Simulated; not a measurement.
Reactions of CH$_{6}$BClSi, SMILES `BC([SiH3])Cl`.

Isolated molecules relaxed with PBE0-D4/def2-TZVP; ΔE leaves out vibrations. CBS: MP2 limit from def2 TZ/QZ plus the TZ coupled-cluster correction, frozen cores. This one scheme is used for every species. DFT in def2-TZVPP. Elements past krypton have def2 core potentials. For I, Sn outer-core shells are correlated without core-valence functions, which leaves a few kJ/mol of doubt a bond. One conformer a species, not always the lowest.

```json
{"reaction": "`BC([SiH3])Cl` + `F[SiH2]N[SiH3]` → `F[SiH2]N([SiH3])[SiH3]` + `BCCl`", "CCSD(T)/CBS(def2) (kJ/mol)": "-45"}
{"reaction": "`BC([SiH3])Cl` + `C[NH][SnH2][O]C` → `CBC([SiH3])Cl` + `C[NH][SnH2][OH]`", "CCSD(T)/CBS(def2) (kJ/mol)": "?"}
{"reaction": "`BC([SiH3])Cl` + `Cl[SiH2]CI` → `BC[SiH2]Cl` + `[SiH3]C(Cl)I`", "CCSD(T)/CBS(def2) (kJ/mol)": "2"}
{"reaction": "`BC([SiH3])Cl` + `OB1N[SiH2]1` → `[SiH3]OB1N[SiH2]1` + `BCCl`", "CCSD(T)/CBS(def2) (kJ/mol)": "-89"}
{"reaction": "`BC([SiH3])Cl` + `C=C(S)Cl` → `C=C(Cl)S[SiH3]` + `BCCl`", "CCSD(T)/CBS(def2) (kJ/mol)": "-47"}
```

Task: Fill in the missing values. (Best estimate.)

Result: the program gave: `BC([SiH3])Cl` + `C[NH][SnH2][O]C` → `CBC([SiH3])Cl` + `C[NH][SnH2][OH]`: -112.0 kJ/mol.

Largest T1 diagnostic: 0.013, for `OB1N[SiH2]1`.

Wall-clock times of runs on species here: PBE0-D4/def2-TZVP vibrational analysis (8 runs), 46 s to 4.4 min each. They ran on 2 to 4 threads of various AMD EPYC, Arm Neoverse and Intel Xeon processors (where recorded), plus one NVIDIA H100 GPU for one of the runs. Some shared hosts and GPUs; development build.
